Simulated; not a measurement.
Reaction (ligand exchange at the Si–O bond): `C=C[Si@@H](O)O[Si@@H](C)O` + CH₃NH₂ → `CN[SiH](C)O` + `C=C[SiH](O)O`

Isolated molecules relaxed with PBE0-D4/def2-TZVP; ΔE leaves out vibrations. CBS: MP2 limit from def2 TZ/QZ plus the TZ coupled-cluster correction, frozen cores. Functionals use def2-TZVPP. Each species was taken in one conformer, which may not be the lowest.

`C=C[Si@@H](O)O[Si@@H](C)O`:

```xyz
18

C    -0.005    2.671    2.010
C     0.779    2.040    1.139
Si    0.934    0.201    1.083
O    -0.249   -0.392    2.077
O     0.717   -0.341   -0.439
Si   -0.571   -0.744   -1.384
C    -0.033   -1.895   -2.724
O    -1.702   -1.512   -0.475
H    -0.097    3.753    2.027
H    -0.592    2.123    2.740
H     1.343    2.635    0.423
H     2.258   -0.292    1.537
H    -0.057   -1.215    2.529
H    -1.120    0.523   -1.938
H     0.398   -2.805   -2.300
H     0.717   -1.421   -3.361
H    -0.883   -2.177   -3.349
H    -1.837   -1.152    0.406
```

CH₃NH₂:

Cartesian coordinates in Å:
```
C 0.401 -0.273 -0.297
N -0.743 0.124 0.507
H 1.048 0.550 -0.633
H 0.052 -0.806 -1.184
H 1.019 -0.971 0.272
H -1.335 0.764 -0.007
H -0.441 0.611 1.341
```

`CN[SiH](C)O`:

Cartesian coordinates in Å:
```
C 0.716 1.781 -0.146
N 0.380 0.631 -0.955
Si -0.482 -0.749 -0.431
C 0.185 -1.531 1.116
O -2.046 -0.390 -0.034
H 1.770 1.797 0.158
H 0.501 2.721 -0.665
H 0.114 1.779 0.765
H 0.840 0.599 -1.849
H -0.411 -1.674 -1.598
H 1.206 -1.889 0.961
H 0.199 -0.812 1.941
H -0.435 -2.376 1.424
H -2.537 0.113 -0.686
```

`C=C[SiH](O)O`:

Z-matrix (Å, degrees):
```
Si
C 1 1.850
O 1 1.645 2 111.7
O 1 1.645 2 105.0 3 122.8
H 1 1.482 2 113.5 3 -116.0
C 2 1.331 1 123.3 3 -125.4
H 2 1.089 1 118.4 3 54.2
H 3 0.959 1 116.8 2 49.8
H 4 0.958 1 117.3 2 173.4
H 6 1.087 2 122.2 1 179.5
H 6 1.086 2 121.3 1 -0.5
```

| level | ΔE (eV) |
| --- | --- |
| PBE-D4 | 0.61 |
| CCSD/CBS(def2) | 0.69 |

(1) What does CCSD(T)/CBS give? (Estimate.)

Largest T1 diagnostic among the species: 0.012.

## Answers

(1) The calculation gave: +0.68 eV. The listed levels differ from it by -0.07, 0.01 eV.

The D4 term adds +0.04 eV with B3LYP and +0.03 eV with PBE0; it sums over pairs of atoms, weighted by their polarisabilities, and B3LYP, whose exchange is more repulsive, gets the larger term. In def2-TZVPP, CCSD(T) changes the Hartree–Fock value by −0.08 eV (the triples alone add −0.01 eV) and MP2 changes it by −0.11 eV.

B3LYP here is the variant with VWN-RPA as its local correlation; programs differ in this.

CCSD(T)/CBS has its own doubt, a few kJ/mol and more with outer-core shells, so smaller differences from it don't rank the levels.

Wall times of runs on species here (7 to 18 atoms): PBE-D4/def2-TZVPP single point (4 runs), 1.1 to 4.9 s each on 2 to 4 threads, plus one NVIDIA H100 GPU for one of the runs; PBE0-D4/def2-TZVPP single point (4 runs), 1.1 to 3.8 s each on 2 to 4 threads, plus one NVIDIA H100 GPU for one of the runs; PBE0-D4/def2-TZVP relaxation (4 runs), 4.4 to 73 s each on 2 to 4 threads, plus one NVIDIA H100 GPU for one of the runs; CCSD(T)/def2-TZVPP single point (4 runs), 7 s to 5.6 min each on 2 to 4 threads, plus one NVIDIA H100 GPU for one of the runs; PBE0-D4/def2-TZVP vibrational analysis (3 runs), 25 s to 3.7 min each on 2 to 4 threads. They ran on Arm Neoverse V1 or Arm Neoverse V2 (where recorded). Some hosts and some GPUs were shared, and the program was a development build.
